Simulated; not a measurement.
A set of 12 reactions (group exchange), with CCSD(T)/CBS values in kJ/mol:

```json
{"reaction": "`[OH][GeH]([F])[GeH3]` + GeH₄ → `[OH][GeH]([GeH3])[GeH3]` + H–F", "ΔE": "38.7"}
{"reaction": "`COCSC` + `CCC` → `CCCCOC` + CH₃SH", "ΔE": "3.3"}
{"reaction": "`CB(C)CCl` + `NCSS` → `CB(N)CCl` + `CCSS`", "ΔE": "-150.7"}
{"reaction": "`[SiH3]SB1BC1` + `C=C(C)I` → `IB1BC1` + `C=C(C)S[SiH3]`", "ΔE": "1.5"}
{"reaction": "`FB(F)O[SiH3]` + CH₃OH → `OCB(F)O[SiH3]` + H–F", "ΔE": "128.1"}
{"reaction": "`C[CH](C)[MgH]` + `C=C1C[Se]1` → `C/C=C1/C[Se]1` + `C[CH2][MgH]`", "ΔE": "-25.0"}
{"reaction": "`C#CB(C)CCl` + CH₄ → `C#CB(C)C` + `CCl`", "ΔE": "4.3"}
{"reaction": "`C#C[SiH](F)OC` + `CF` → `C#C[SiH](F)CF` + CH₃OH", "ΔE": "137.7"}
{"reaction": "`C[S][AlH][OH]` + `CF` → `C[S][AlH][CH2]F` + H₂O", "ΔE": "159.4"}
{"reaction": "`COCSC` + `C=C=C[SiH3]` → `C=C=C[SiH2]C` + `COCS`", "ΔE": "-46.9"}
{"reaction": "`CC(C)BO` + `N=CO` → `CC(=N)O` + `CCBO`", "ΔE": "-26.9"}
{"reaction": "`C[O][GeH2][CH3]` + `[AlH2][CH2]CBr` → `C[O][GeH2][AlH2]` + `CCCBr`", "ΔE": "9.8"}
```

Computed with an electronic-structure code on PBE0-D4/def2-TZVP structures; ΔE is electronic, products minus reactants. CCSD(T)/CBS is the MP2 limit (def2-TZVPP, def2-QZVPP) plus CCSD(T) − MP2 in def2-TZVPP, frozen cores. This one scheme is used for every species. Functionals use def2-TZVPP. B3LYP here is the variant with VWN-RPA as its local correlation; programs differ in this. Elements past krypton have def2 core potentials. For Br, Ge, I, Mg, Se outer-core shells are correlated without core-valence functions, which leaves a few kJ/mol of doubt a bond. Scalar relativity is left out up to krypton. Each species was taken in one conformer, which may not be the lowest. Close contacts that the SMILES don't draw, and that count in the energies: H···B 1.43 Å in `IB1BC1`.

Give the mean, mean absolute and largest difference (level minus CCSD(T)/CBS, kJ/mol) for: PBE-D4, r2SCAN-D4, PBE0-D4, B3LYP-D4, ωB97X-V, ωB97M-V, r2SCAN, PBE0, B3LYP, HF/def2-TZVPP, CCSD/def2-TZVPP, CCSD(T)/def2-TZVPP, HF/def2-QZVPP, CCSD/CBS(def2). (Best estimate.)

Computed: 
```tsv
level	mean	mean absolute	largest
PBE-D4	-1.2	5.7	-14.5
r2SCAN-D4	2.4	4.1	11.0
PBE0-D4	-1.9	3.5	-8.7
B3LYP-D4	2.1	3.2	8.9
ωB97X-V	1.2	3.2	16.8
ωB97M-V	0.9	2.4	12.0
r2SCAN	2.6	4.5	12.6
PBE0	-1.4	4.0	-10.1
B3LYP	2.8	5.5	18.1
HF/def2-TZVPP	5.8	12.0	36.0
CCSD/def2-TZVPP	1.2	2.8	7.7
CCSD(T)/def2-TZVPP	1.3	1.8	4.9
HF/def2-QZVPP	6.2	12.6	39.1
CCSD/CBS(def2)	-0.1	1.7	3.4
```

The largest T1 diagnostic in the set is 0.014, for `[SiH3]SB1BC1` (customary mark 0.02).

CCSD(T)/CBS is a level of theory with its own doubt, and the functionals carry their triple-zeta basis error, so these figures describe this set and don't rank the functionals.

Wall-clock times of runs on species here (2 to 18 atoms): PBE-D4/def2-TZVPP single point (44 runs), 0.2 to 15 s each on 2 to 4 threads, plus one NVIDIA H100 GPU for one of the runs; wB97X-V/def2-TZVPP single point (44 runs), 0.4 to 42 s each on 2 to 4 threads, plus one NVIDIA H100 GPU for one of the runs; CCSD(T)/def2-QZVPP single point (11 runs), 0.75 s to 9.2 min each on 2 to 4 threads, plus one NVIDIA H100 GPU for 2 of the runs; PBE0-D4/def2-TZVP vibrational analysis (29 runs), 0.8 s to 5.2 min each on 2 to 4 threads. They ran on various AMD EPYC, Arm Neoverse and Intel Xeon processors (where recorded). Some hosts and some GPUs were shared, and the program was a development build.
